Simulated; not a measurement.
A set of 12 reactions (ligand exchange), with CCSD(T)/CBS values in kJ/mol:

| reaction | ΔE |
| --- | --- |
| `FC[SiH2][NH][AlH2]` + `OP[SiH3]` → `O[P]([AlH2])[SiH3]` + `N[SiH2]CF` | 89.2 |
| `[NH2][GeH2][O]BF` + `N[CH2][SnH3]` → `FBN[CH2][SnH3]` + `[NH2][GeH2][OH]` | 21.7 |
| `NC[SiH](Cl)Cl` + HCl → `Cl[SiH](Cl)Cl` + CH₃NH₂ | -94.8 |
| `B[SiH](C)C` + `O[SiH3]` → `C[SiH](C)O[SiH3]` + BH₃ | -143.3 |
| `OB[SiH3]` + `OB1N[SiH2]1` → `[SiH3]OB1N[SiH2]1` + `BO` | -120.9 |
| `NC(F)(F)O[SiH3]` + `BN[SiH2]F` → `BN([SiH3])[SiH2]F` + `NC(O)(F)F` | 44.5 |
| `BC(F)([SiH3])[SiH3]` + `OBCl` → `[SiH3]OBCl` + `BC(F)[SiH3]` | -76.2 |
| `O[SiH2][AlH][SiH3]` + `[OH][GeH2][OH]` → `O[SiH2][O][GeH2][OH]` + `[AlH2][SiH3]` | -137.5 |
| `[F][GeH2][O][GeH3]` + `N[SiH](F)F` → `F[SiH](F)[NH][GeH3]` + `[OH][GeH2][F]` | 22.4 |
| `[SiH3][Ga]([Cl])[Cl]` + `CBN` → `CBN[SiH3]` + `[Cl][GaH][Cl]` | -7.6 |
| `O/C(S)=[CH]/[AlH2]` + `CC(O)O` → `CC(O)[O][AlH2]` + `C=C(O)S` | -108.5 |
| `F[BH][GaH][F]` + `N=CO` → `O/C=N/BF` + `[F][GaH2]` | -112.6 |

Program: an electronic-structure code. Geometries: PBE0-D4/def2-TZVP. ΔE: electronic, gas phase. CCSD(T)/CBS is the MP2 limit (def2-TZVPP, def2-QZVPP) plus CCSD(T) − MP2 in def2-TZVPP, frozen cores. This one scheme is used for every species. Double bonds are as drawn, so ΔE can hold a change between cis and trans. DFT in def2-TZVPP. def2 core potentials past Kr. For Ga, Ge, Sn outer-core shells are correlated without core-valence functions, which leaves a few kJ/mol of doubt a bond. Scalar relativity is left out up to krypton. One conformer a species, not always the lowest. Close contacts that the SMILES don't draw, and that count in the energies: Al···F 2.01 Å in `FC[SiH2][NH][AlH2]`.

Give the mean, mean absolute and largest difference (level minus CCSD(T)/CBS, kJ/mol) for: r2SCAN-D4, PBE0-D4, ωB97M-V, B2PLYP, PBE, r2SCAN, HF/def2-TZVPP, MP2/def2-TZVPP, SCS-MP2/def2-TZVPP, CCSD/def2-TZVPP, CCSD(T)/def2-TZVPP, HF/def2-QZVPP, MP2/def2-QZVPP, HF/CBS(def2). (Estimate.)

The program gave:
```csv
level,mean,mean absolute,largest
r2SCAN-D4,1.5,4.7,-12.8
PBE0-D4,4.3,9.6,19.0
ωB97M-V,-0.4,2.4,-8.4
B2PLYP,-1.5,3.9,-10.0
PBE,7.9,14.0,30.9
r2SCAN,1.6,5.1,-12.5
HF/def2-TZVPP,-8.9,15.1,-26.5
MP2/def2-TZVPP,-3.0,4.3,-10.3
SCS-MP2/def2-TZVPP,-3.7,6.1,-12.2
CCSD/def2-TZVPP,-0.7,2.4,-4.8
CCSD(T)/def2-TZVPP,0.5,1.4,3.7
HF/def2-QZVPP,-9.7,16.6,-28.4
MP2/def2-QZVPP,-3.5,4.4,-9.3
HF/CBS(def2),-9.8,16.8,-28.6
```

The largest T1 diagnostic in the set is 0.015, for `F[BH][GaH][F]` (customary mark 0.02).

CCSD(T)/CBS is a level of theory with its own doubt, and the functionals carry their triple-zeta basis error, so these figures describe this set and don't rank the functionals.

Wall-clock times of runs on species here (2 to 15 atoms): PBE0-D4/def2-TZVPP single point (48 runs), 0.2 to 7 s each on 2 to 4 threads, plus one NVIDIA H100 GPU for one of the runs; B97M-V/def2-TZVPP single point (35 runs), 0.7 to 17 s each on 2 to 4 threads; MP2/def2-QZVPP single point (36 runs), 4.3 to 55 s each on 2 to 4 threads, plus one NVIDIA H100 GPU for 2 of the runs; PBE0-D4/def2-TZVP vibrational analysis (35 runs), 1.5 s to 3.7 min each on 2 to 4 threads, plus one NVIDIA H100 GPU for one of the runs. They ran on various AMD EPYC, Arm Neoverse and Intel Xeon processors (where recorded). Some hosts and some GPUs were shared, so the times are rough. The program was a development build.
